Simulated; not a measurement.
Nudged elastic band run: CH3BOS

Input file:

```yaml
crystal:
  periodic: [false, false, false]
  atoms:
    - { symbol: B, position_ang: [-0.983643, 0.438294, -0.4758] }
    - { symbol: O, position_ang: [-0.310284, 0.577214, 0.706814] }
    - { symbol: C, position_ang: [0.747668, -0.32025, 0.388009] }
    - { symbol: S, position_ang: [0.117937, -0.754499, -1.311776] }
    - { symbol: H, position_ang: [-2.002401, 0.98736, -0.784299] }
    - { symbol: H, position_ang: [1.722604, 0.188876, 0.363609] }
    - { symbol: H, position_ang: [0.769418, -1.184995, 1.067744] }
basis:
  gaussian: { orbitals: def2-SVP }
hamiltonian:
  xc: b3lyp
  dispersion: d4
neb:
  order_check: false
  images: 7
  f_tol: 0.03
  max_iterations: 47
  final_atoms:
    - { symbol: B, position_ang: [-0.85516194, 0.37505762, -0.19512162] }
    - { symbol: O, position_ang: [0.27237969, 0.43927093, 0.85001047] }
    - { symbol: C, position_ang: [1.04153274, -0.41527568, 0.29585219] }
    - { symbol: S, position_ang: [0.37335519, -1.01839984, -1.12047843] }
    - { symbol: H, position_ang: [-0.92896164, 1.37772532, -0.86003093] }
    - { symbol: H, position_ang: [-1.85051989, -0.1567796, 0.2284086] }
    - { symbol: H, position_ang: [2.00867486, -0.66959875, 0.75566072] }
  initial_path:
    images:
      - { positions_ang: [[-0.983643, 0.438294, -0.4758], [-0.310284, 0.577214, 0.706814], [0.747668, -0.32025, 0.388009], [0.117937, -0.754499, -1.311776], [-2.002401, 0.98736, -0.784299], [1.722604, 0.188876, 0.363609], [0.769418, -1.184995, 1.067744]] }
      - { positions_ang: [[-0.96808956, 0.42300251, -0.4331423], [-0.20073297, 0.54565458, 0.70469269], [0.79460869, -0.36414541, 0.32555244], [0.07500783, -0.842753, -1.26345248], [-1.86947758, 1.07033887, -0.81454328], [1.34211525, 0.31172195, 0.41314225], [0.88786733, -1.2118195, 1.02205168]] }
      - { positions_ang: [[-0.95253612, 0.40771101, -0.3904846], [-0.09118194, 0.51409517, 0.70257139], [0.84154939, -0.40804082, 0.26309587], [0.03207866, -0.931007, -1.21512896], [-1.73655415, 1.15331775, -0.84478755], [0.9616265, 0.4345679, 0.46267551], [1.00631667, -1.238644, 0.97635935]] }
      - { positions_ang: [[-0.93698268, 0.39241952, -0.3478269], [0.01836908, 0.48253575, 0.70045008], [0.88849008, -0.45193623, 0.20063931], [-0.01085052, -1.019261, -1.16680545], [-1.60363073, 1.23629662, -0.87503183], [0.58113776, 0.55741384, 0.51220876], [1.124766, -1.26546851, 0.93066703]] }
      - { positions_ang: [[-0.92142924, 0.37712803, -0.3051692], [0.12792011, 0.45097633, 0.69832877], [0.93543077, -0.49583164, 0.13818274], [-0.05377969, -1.107515, -1.11848193], [-1.47070731, 1.31927549, -0.9052761], [0.20064901, 0.68025979, 0.56174201], [1.24321534, -1.29229301, 0.8849747]] }
      - { positions_ang: [[-0.90486241, 0.37661043, -0.27765731], [0.16403501, 0.44804998, 0.7362492], [0.96195626, -0.47569265, 0.17760011], [0.05300403, -1.08523621, -1.11898105], [-1.33527089, 1.33388795, -0.89396481], [-0.31214322, 0.47099994, 0.47840866], [1.43458022, -1.13661945, 0.85264621]] }
      - { positions_ang: [[-0.88829559, 0.37609283, -0.25014541], [0.2001499, 0.44512363, 0.77416962], [0.98848175, -0.45555366, 0.21701747], [0.15978775, -1.06295742, -1.11948018], [-1.19983447, 1.34850041, -0.88265352], [-0.82493544, 0.2617401, 0.39507531], [1.6259451, -0.98094588, 0.82031771]] }
      - { positions_ang: [[-0.87172876, 0.37557523, -0.22263352], [0.2362648, 0.44219728, 0.81209004], [1.01500725, -0.43541467, 0.25643483], [0.26657147, -1.04067863, -1.1199793], [-1.06439806, 1.36311286, -0.87134222], [-1.33772767, 0.05248025, 0.31174196], [1.81730998, -0.82527232, 0.78798922]] }
      - { positions_ang: [[-0.85516194, 0.37505762, -0.19512162], [0.27237969, 0.43927093, 0.85001047], [1.04153274, -0.41527568, 0.29585219], [0.37335519, -1.01839984, -1.12047843], [-0.92896164, 1.37772532, -0.86003093], [-1.85051989, -0.1567796, 0.2284086], [2.00867486, -0.66959875, 0.75566072]] }
```

Run as:

```bash
$ dft run input.yaml --threads 1 --pin off --max-ram 2048MiB --backend cpu --events-out ev --progress --plain --runs-dir out
```

Output, in part (warnings, iteration lines):

```
NEB end point (image 0): max|allowed force component| = 1.659e-2 eV/Å (the criterion of neb.relax_end_points is 1.000e-2)
NEB end point (image 8): max|allowed force component| = 8.345e-3 eV/Å (the criterion of neb.relax_end_points is 1.000e-2)
NEB iter   1: max|band force component| = 8.242e2 eV/Å  barrier→ = 129.1280 eV  barrier← = 128.2880 eV  Δτ_max = 0.2000 Å  (244 SCF iters)
NEB iter   2: max|band force component| = 2.320e2 eV/Å  barrier→ = 43.1741 eV  barrier← = 42.3341 eV  Δτ_max = 0.2000 Å  (245 SCF iters)
NEB iter   3: max|band force component| = 1.490e2 eV/Å  barrier→ = 29.1497 eV  barrier← = 28.3097 eV  Δτ_max = 0.1860 Å  (225 SCF iters)
NEB iter   4: max|band force component| = 6.292e1 eV/Å  barrier→ = 15.0377 eV  barrier← = 14.1977 eV  Δτ_max = 0.1916 Å  (234 SCF iters)
NEB iter   5: max|band force component| = 2.769e1 eV/Å  barrier→ = 9.6437 eV  barrier← = 8.8037 eV  Δτ_max = 0.1989 Å  (246 SCF iters)
NEB iter   6: max|band force component| = 1.358e1 eV/Å  barrier→ = 7.1260 eV  barrier← = 6.2860 eV  Δτ_max = 0.1926 Å  (241 SCF iters)
NEB iter   7: max|band force component| = 1.596e1 eV/Å  barrier→ = 9.0420 eV  barrier← = 8.2020 eV  Δτ_max = 0.0991 Å  (253 SCF iters)
NEB iter   8: max|band force component| = 1.229e1 eV/Å  barrier→ = 7.6670 eV  barrier← = 6.8270 eV  Δτ_max = 0.0998 Å  (234 SCF iters)
NEB iter   9: max|band force component| = 5.359e0 eV/Å  barrier→ = 5.8307 eV  barrier← = 4.9907 eV  Δτ_max = 0.1921 Å  (227 SCF iters)
NEB iter  10: max|band force component| = 5.133e0 eV/Å  barrier→ = 5.3800 eV  barrier← = 4.5400 eV  Δτ_max = 0.2000 Å  (236 SCF iters)
NEB iter  11: max|band force component| = 1.771e0 eV/Å  barrier→ = 5.1704 eV  barrier← = 4.3304 eV  Δτ_max = 0.2000 Å  (216 SCF iters)
NEB iter  12: max|band force component| = 2.633e0 eV/Å  barrier→ = 5.2162 eV  barrier← = 4.3761 eV  Δτ_max = 0.1005 Å  (244 SCF iters)
NEB iter  13: max|band force component| = 9.547e-1 eV/Å  barrier→ = 5.2390 eV  barrier← = 4.3990 eV  Δτ_max = 0.1970 Å  (223 SCF iters)
NEB iter  14: max|band force component| = 9.048e0 eV/Å  barrier→ = 5.3071 eV  barrier← = 4.4670 eV  Δτ_max = 0.1009 Å  (236 SCF iters)
NEB iter  15: max|band force component| = 1.435e0 eV/Å  barrier→ = 5.2869 eV  barrier← = 4.4469 eV  Δτ_max = 0.1978 Å  (221 SCF iters)
NEB iter  16: max|band force component| = 2.027e0 eV/Å  barrier→ = 5.1956 eV  barrier← = 4.3556 eV  Δτ_max = 0.0996 Å  (230 SCF iters)
NEB iter  17: max|band force component| = 7.800e-1 eV/Å  barrier→ = 5.1080 eV  barrier← = 4.2680 eV  Δτ_max = 0.1974 Å  (222 SCF iters)
NEB iter  18: max|band force component| = 1.234e0 eV/Å  barrier→ = 5.0238 eV  barrier← = 4.1838 eV  Δτ_max = 0.1000 Å  (223 SCF iters)
NEB iter  19: max|band force component| = 1.569e0 eV/Å  barrier→ = 5.0042 eV  barrier← = 4.1642 eV  Δτ_max = 0.0504 Å  (226 SCF iters)
NEB iter  20: max|band force component| = 7.818e-1 eV/Å  barrier→ = 4.9731 eV  barrier← = 4.1331 eV  Δτ_max = 0.1005 Å  (230 SCF iters)
NEB iter  21: max|band force component| = 6.931e-1 eV/Å  barrier→ = 4.8706 eV  barrier← = 4.0306 eV  Δτ_max = 0.1002 Å  (225 SCF iters)
NEB iter  22: max|band force component| = 9.297e-1 eV/Å  barrier→ = 4.7700 eV  barrier← = 3.9300 eV  Δτ_max = 0.0492 Å  (227 SCF iters)
NEB iter  23: max|band force component| = 9.505e-1 eV/Å  barrier→ = 4.7438 eV  barrier← = 3.9038 eV  Δτ_max = 0.0499 Å  (223 SCF iters)
NEB iter  24: max|band force component| = 7.945e-1 eV/Å  barrier→ = 4.7026 eV  barrier← = 3.8625 eV  Δτ_max = 0.0998 Å  (224 SCF iters)
NEB iter  25: max|band force component| = 7.680e-1 eV/Å  barrier→ = 4.6363 eV  barrier← = 3.7963 eV  Δτ_max = 0.2000 Å  (219 SCF iters)
NEB iter  26: max|band force component| = 1.208e0 eV/Å  barrier→ = 4.9516 eV  barrier← = 4.1116 eV  Δτ_max = 0.0993 Å  (231 SCF iters)
NEB iter  27: max|band force component| = 1.271e0 eV/Å  barrier→ = 5.0346 eV  barrier← = 4.1945 eV  Δτ_max = 0.1038 Å  (225 SCF iters)
NEB iter  28: max|band force component| = 1.213e0 eV/Å  barrier→ = 5.0756 eV  barrier← = 4.2356 eV  Δτ_max = 0.1002 Å  (224 SCF iters)
NEB iter  29: max|band force component| = 9.898e-1 eV/Å  barrier→ = 5.0979 eV  barrier← = 4.2579 eV  Δτ_max = 0.0991 Å  (227 SCF iters)
NEB iter  30: max|band force component| = 5.605e-1 eV/Å  barrier→ = 5.1012 eV  barrier← = 4.2611 eV  Δτ_max = 0.1012 Å  (221 SCF iters)
NEB iter  31: max|band force component| = 8.474e-1 eV/Å  barrier→ = 5.0787 eV  barrier← = 4.2387 eV  Δτ_max = 0.0500 Å  (224 SCF iters)
NEB iter  32: max|band force component| = 8.107e-1 eV/Å  barrier→ = 5.0649 eV  barrier← = 4.2249 eV  Δτ_max = 0.0500 Å  (228 SCF iters)
NEB iter  33: max|band force component| = 6.395e-1 eV/Å  barrier→ = 5.0458 eV  barrier← = 4.2058 eV  Δτ_max = 0.0500 Å  (226 SCF iters)
NEB iter  34: max|band force component| = 4.398e-1 eV/Å  barrier→ = 5.0166 eV  barrier← = 4.1766 eV  CI = image 2  Δτ_max = 0.0501 Å  (222 SCF iters)
NEB iter  35: max|band force component| = 5.510e-1 eV/Å  barrier→ = 5.0396 eV  barrier← = 4.1996 eV  CI = image 2  Δτ_max = 0.0250 Å  (222 SCF iters)
NEB iter  36: max|band force component| = 6.677e-1 eV/Å  barrier→ = 5.0507 eV  barrier← = 4.2106 eV  CI = image 2  Δτ_max = 0.0501 Å  (229 SCF iters)
NEB iter  37: max|band force component| = 9.097e-1 eV/Å  barrier→ = 5.0736 eV  barrier← = 4.2336 eV  CI = image 2  Δτ_max = 0.1006 Å  (225 SCF iters)
NEB iter  38: max|band force component| = 1.011e0 eV/Å  barrier→ = 5.1155 eV  barrier← = 4.2755 eV  CI = image 2  Δτ_max = 0.1007 Å  (221 SCF iters)
NEB iter  39: max|band force component| = 1.026e0 eV/Å  barrier→ = 5.1677 eV  barrier← = 4.3277 eV  CI = image 2  Δτ_max = 0.2000 Å  (221 SCF iters)
NEB iter  40: max|band force component| = 1.882e0 eV/Å  barrier→ = 5.3082 eV  barrier← = 4.4682 eV  CI = image 2  Δτ_max = 0.0998 Å  (232 SCF iters)
NEB iter  41: max|band force component| = 2.722e0 eV/Å  barrier→ = 5.3319 eV  barrier← = 4.4919 eV  CI = image 2  Δτ_max = 0.0499 Å  (225 SCF iters)
NEB iter  42: max|band force component| = 2.175e0 eV/Å  barrier→ = 5.3247 eV  barrier← = 4.4847 eV  CI = image 2  Δτ_max = 0.0503 Å  (228 SCF iters)
NEB iter  43: max|band force component| = 2.315e0 eV/Å  barrier→ = 5.2548 eV  barrier← = 4.4148 eV  CI = image 2  Δτ_max = 0.1013 Å  (227 SCF iters)
NEB iter  44: max|band force component| = 2.620e0 eV/Å  barrier→ = 5.0698 eV  barrier← = 4.2298 eV  CI = image 2  Δτ_max = 0.0504 Å  (227 SCF iters)
NEB iter  45: max|band force component| = 1.093e0 eV/Å  barrier→ = 5.0499 eV  barrier← = 4.2098 eV  CI = image 2  Δτ_max = 0.1001 Å  (225 SCF iters)
NEB iter  46: max|band force component| = 1.036e0 eV/Å  barrier→ = 5.0499 eV  barrier← = 4.2099 eV  CI = image 2  Δτ_max = 0.2000 Å  (230 SCF iters)
NEB iter  47: max|band force component| = 1.098e0 eV/Å  barrier→ = 5.1344 eV  barrier← = 4.2944 eV  CI = image 2  Δτ_max = 0.1015 Å  (243 SCF iters)
Error: NEB band did not converge after 47 iterations: max|band force component| = 1.10e0 eV/Å (threshold 3.0e-2); raise `neb.max_iterations` in a new run, which can start from the last band evaluated (`neb.initial_path`, with `crystal.atoms` and `neb.final_atoms` set to its first and last images), …
```

It did not converge within its limit. The band didn't meet its force threshold, so its energies are provisional: the largest band force was still 1.10 eV/Å, and over the last iterations the top moved between 5.05 and 5.13 eV. Neighbouring images lie up to 2.3 Å apart, so the band is torn or far too coarse. The orbitals stay closed-shell, which can raise the energy where a bond breaks towards radicals; this wasn't checked here.

Final band (atoms are numbered from 1 in the order of the input):

| image | path coordinate (Å) | energy (kcal/mol) | C3–H6 (Å) | B1–H6 (Å) |
| --- | --- | --- | --- | --- |
| 0 | 0.00 | 0.0 | 1.10 | 2.84 |
| 1 | 1.33 | 114.7 | 1.22 | 3.13 |
| 2 | 2.66 | 118.4 | 1.84 | 3.63 |
| 3 | 4.86 | 91.2 | 1.84 | 4.12 |
| 4 | 7.07 | 91.7 | 1.86 | 4.19 |
| 5 | 9.27 | 91.3 | 1.85 | 2.44 |
| 6 | 11.49 | 30.5 | 2.61 | 1.20 |
| 7 | 13.71 | 37.4 | 2.85 | 1.21 |
| 8 | 15.98 | 19.4 | 2.90 | 1.21 |

Run time: 29 min on 1 CPU thread of a shared host.
